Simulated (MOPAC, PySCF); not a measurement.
cyclo[26]carbon `c1c#cc#cc#cc#cc#cc#cc#cc#cc#cc#cc#cc#cc#1`, neutral singlet in the gas phase. The geometry has D13h symmetry (within 0.05 Å) and had no frequency check at the DFT level, so a distortion to lower symmetry isn't ruled out.

Cartesian coordinates (Å):
```xyz
26

C     -5.1992     1.2847    -0.0056
C     -4.7202     2.5551    -0.0044
C     -4.0066     3.5529    -0.0034
C     -2.9920     4.4550    -0.0020
C     -1.8963     5.0067    -0.0008
C     -0.5786     5.3336     0.0003
C      0.6479     5.3137     0.0015
C      1.9665     4.9906     0.0034
C      3.0440     4.4040     0.0047
C      4.0611     3.5049     0.0055
C      4.7435     2.4854     0.0053
C      5.2258     1.2163     0.0053
C      5.3567    -0.0035     0.0059
C      5.1937    -1.3513     0.0060
C      4.7421    -2.4919     0.0046
C      3.9710    -3.6094     0.0025
C      3.0404    -4.4086     0.0014
C      1.8382    -5.0396     0.0013
C      0.6428    -5.3146     0.0005
C     -0.7149    -5.3162    -0.0012
C     -1.9014    -5.0045    -0.0035
C     -3.1045    -4.3753    -0.0053
C     -4.0101    -3.5478    -0.0054
C     -4.7831    -2.4317    -0.0050
C     -5.2003    -1.2781    -0.0056
C     -5.3664     0.0694    -0.0062
```
Charge 0, spin multiplicity 1.

All levels are single points at this geometry (CAM-B3LYP-D3(BJ)/def2-SVP); Pople sets use spherical d functions. Orbital energies aren't observables, and empty levels follow the basis.

```csv
level,HOMO (eV),LUMO (eV),gap (eV),dipole (D),"vertical IE, Delta-SCF (eV)"
CAM-B3LYP-D3(BJ)/def2-SVP in PySCF,-7.72,-2.60,5.12,0.02,8.01
PBE-D3(BJ)/def2-SVP in PySCF,-6.01,-4.04,1.97,0.02,–
PBE0-D3(BJ)/def2-SVP in PySCF,-6.84,-3.59,3.25,0.02,7.87
B3LYP/6-31G* in PySCF,-6.27,-3.29,2.98,0.01,7.43
PBE/6-31G* in PySCF,-5.73,-3.77,1.96,0.01,–
HF/6-31G* in PySCF,-8.37,-0.16,8.20,0.03,–
AM1 in MOPAC,-9.18,-1.79,7.40,0.01,–
PM3 in MOPAC,-8.98,-1.59,7.39,0.01,–
PM6 in MOPAC,-9.44,-1.86,7.58,0.01,–
```
